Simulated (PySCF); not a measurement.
Members of one series of related molecules.

All values: B3LYP/def2-SVPD (PySCF) at GFN2-xTB geometries, gas phase, one conformer each. Core orbitals are frozen in the response; Δα² is half the sum of the squared differences of the principal polarisabilities.

Question: Rank by polarisability anisotropy Δα, highest first.
A. `[SiH3:1][SiH2:2][SiH2:3][PH2:4]` with Si1–Si2–Si3–P4 56°, Si2–Si3–P4–H 67° and 160°
B. `[SiH3:1][NH:2][Si@@H:3]([SiH3:4])[SiH2:5][PH2:6]` with Si1–N2–Si3–Si4 166°, N2–Si3–Si5–P6 -37°, Si3–Si5–P6–H -49° and 43°
C. `[CH3:1][CH2:2][Si@H:3]([SiH3:4])[SiH2:5][PH2:6]` with C1–C2–Si3–Si4 180°, C2–Si3–Si5–P6 157°, Si3–Si5–P6–H 70° and 162°
D. `[F:1][CH2:2][Si@H:3]([SiH3:4])[SiH2:5][PH2:6]` with F1–C2–Si3–Si4 59°, C2–Si3–Si5–P6 -11°, Si3–Si5–P6–H 157° and 64°
E. `[CH3:1][S:2][Si@@H:3]([SiH3:4])[SiH2:5][PH2:6]` with C1–S2–Si3–Si4 57°, S2–Si3–Si5–P6 -174°, Si3–Si5–P6–H 176° and 83°

Answer: E (8.56 Å³), D (7.51 Å³), C (6.76 Å³), A (5.16 Å³), B (4.76 Å³).

Question: Rank by HOMO energy, lowest first.
A. `CC[Si@H]([SiH3])[SiH2]P`
B. `[SiH3]N[Si@@H]([SiH3])[SiH2]P`
C. `[SiH2](P)[Si@@H]([SiH3])CF`
D. `CS[Si@@H]([SiH3])[SiH2]P`

Answer: C (-7.26 eV), A (-7.08 eV), B (-6.75 eV), D (-6.50 eV).

All values together:

```tsv
SMILES	change	formula	μ (D)	HOMO (eV)	LUMO (eV)	α (Å³)	Δα (Å³)	electrons	α per electron (Å³)
[SiH3][SiH2][SiH2]P	parent	H9PSi3	0.70	-7.20	-0.81	17.44	5.16	66	0.264
CC[Si@H]([SiH3])[SiH2]P	H on Si replaced by C2H5	C2H13PSi3	1.43	-7.08	-0.74	21.07	6.76	82	0.257
[SiH3]N[Si@@H]([SiH3])[SiH2]P	H on Si replaced by NHSiH3	H12NPSi4	1.20	-6.75	-1.06	22.44	4.76	90	0.249
FC[Si@H]([SiH3])[SiH2]P	H on Si replaced by CH2F	CH10FPSi3	1.10	-7.26	-1.02	19.39	7.51	82	0.236
CS[Si@@H]([SiH3])[SiH2]P	H on Si replaced by SCH3	CH11PSSi3	0.95	-6.50	-1.11	22.51	8.56	90	0.250
```

Conformers: `[SiH3:1][SiH2:2][SiH2:3][PH2:4]` with Si1–Si2–Si3–P4 56°, Si2–Si3–P4–H 67° and 160°; `[CH3:1][CH2:2][Si@H:3]([SiH3:4])[SiH2:5][PH2:6]` with C1–C2–Si3–Si4 180°, C2–Si3–Si5–P6 157°, Si3–Si5–P6–H 70° and 162°; `[SiH3:1][NH:2][Si@@H:3]([SiH3:4])[SiH2:5][PH2:6]` with Si1–N2–Si3–Si4 166°, N2–Si3–Si5–P6 -37°, Si3–Si5–P6–H -49° and 43°; `[F:1][CH2:2][Si@H:3]([SiH3:4])[SiH2:5][PH2:6]` with F1–C2–Si3–Si4 59°, C2–Si3–Si5–P6 -11°, Si3–Si5–P6–H 157° and 64°; `[CH3:1][S:2][Si@@H:3]([SiH3:4])[SiH2:5][PH2:6]` with C1–S2–Si3–Si4 57°, S2–Si3–Si5–P6 -174°, Si3–Si5–P6–H 176° and 83°.

Give the shifts from the parent, `[SiH3][SiH2][SiH2]P`.

```
                       SMILES  change in μ (D)  change in HOMO (eV)  change in LUMO (eV)  change in mean α (Å³)
      CC[Si@H]([SiH3])[SiH2]P            +0.73                +0.12                +0.07                  +3.63
[SiH3]N[Si@@H]([SiH3])[SiH2]P            +0.50                +0.45                -0.25                  +5.00
      FC[Si@H]([SiH3])[SiH2]P            +0.40                -0.06                -0.21                  +1.95
     CS[Si@@H]([SiH3])[SiH2]P            +0.25                +0.70                -0.30                  +5.07
```

Timing: 5 timed runs behind this (TDDFT B3LYP/def2-SVPD; inputs of 13 to 19 atoms) took 31 to 95 s of wall time each (median 88 s), on one thread of Arm Neoverse N1. The hosts were shared with other jobs.
